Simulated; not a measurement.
All-electron atom: Fm LXXIII in [Ar] 3d10. All-electron calculation, Dirac Kohn-Sham, exchange-only PBE, spin-unpolarised, spherical densities, finite nucleus; Fermi nuclear charge, rms radius 5.89 fm (estimated from 0.836 A^(1/3) + 0.57 fm). Program: a radial shooting solver on a logarithmic mesh with Libxc functionals.

Normalised radial functions P(r) = r R(r) (large component), r in bohr:

r	2p1/2	3p3/2
0.0008561	0.2712	0.0124
0.001063	0.3257	0.0183
0.001319	0.3921	0.0270
0.001637	0.4739	0.0397
0.002031	0.5752	0.0581
0.002521	0.7010	0.0847
0.003129	0.8579	0.1228
0.003883	1.0532	0.1766
0.004819	1.2953	0.2516
0.005981	1.5922	0.3541
0.007423	1.9503	0.4910
0.009213	2.3713	0.6682
0.01143	2.8476	0.8876
0.01419	3.3568	1.1432
0.01761	3.8555	1.4146
0.02186	4.2761	1.6592
0.02713	4.5299	1.8072
0.03367	4.5240	1.7634
0.04179	4.1925	1.4259
0.05186	3.5367	0.7284
0.06437	2.6536	-0.2987
0.07989	1.7215	-1.4748
0.09915	0.9330	-2.4778
0.1231	0.4049	-2.9606
0.1527	0.1335	-2.7521
0.1895	0.0314	-2.0029
0.2352	0.0048	-1.1127
0.292	0.0004	-0.4507
0.3624	0.0000	-0.1246
0.4497	0.0000	-0.0216

2p1/2: eigenvalue -31556 eV, 0 radial nodes, <r> = 0.0394 bohr, 90 % of the charge inside 0.0675 bohr. 3p3/2: eigenvalue -9947.3 eV, 1 radial node at r = 0.0608 bohr, <r> = 0.137 bohr, 90 % of the charge inside 0.204 bohr.

The run behind this took 0.06 s on one thread of Arm Neoverse V2. The host was shared, so the time is rough.
